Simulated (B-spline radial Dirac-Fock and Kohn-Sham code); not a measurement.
## Elastic scattering of 149 eV positrons by neutral tennessine

The computed values come from a radial B-spline solver: relativistic (Dirac) partial waves in the static field of the Dirac-Fock atom, without polarisation or absorption potentials. Below a few hundred eV the neglected polarisation potential matters, most of all at small angles.

```csv
θ (°),dσ/dΩ (a₀²/sr)
5,86.2
10,52.5
15,26.0
20,12.3
25,6.37
30,3.91
35,2.72
40,2.03
45,1.56
50,1.24
55,0.998
60,0.822
65,0.690
70,0.588
75,0.508
80,0.444
85,0.393
90,0.352
95,0.317
100,0.289
105,0.265
110,0.245
115,0.228
120,0.213
125,0.201
130,0.191
135,0.182
140,0.174
145,0.168
150,0.163
155,0.158
160,0.155
165,0.152
170,0.151
175,0.150
```

The total elastic cross section is 24.5 a₀², the first transport cross section 4.82 a₀² and the second, weighted with (3/2) sin²θ, 8.08 a₀². The mean deflection is ⟨1 − cos θ⟩ = 0.197, and 5.8 % of the collisions scatter beyond 90°.
